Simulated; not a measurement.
Species: the copper ion Cu3+. Configuration: [Ar] 3d7 4f1 (not the ground configuration). Method: Dirac Kohn-Sham, XLYP, spin-unpolarised, spherical densities, finite nucleus; open shells are shared between the two j in proportion to 2j + 1; Fermi nuclear charge, rms radius 3.8823 fm; computed with a radial shooting solver on a logarithmic mesh with Libxc functionals.

X-ray form factor f0, the Fourier transform of the density (f0(0) = 26):

sin(theta)/lambda (1/angstrom),f0 (electrons)
0.05,25.477
0.1,24.391
0.15,23.262
0.2,22.072
0.25,20.740
0.3,19.300
0.4,16.390
0.5,13.771
0.6,11.626
0.8,8.748
1,7.198
1.25,6.112
1.5,5.312
2,3.868

The calculation behind this needed 0.13 s on one thread (processor not recorded).
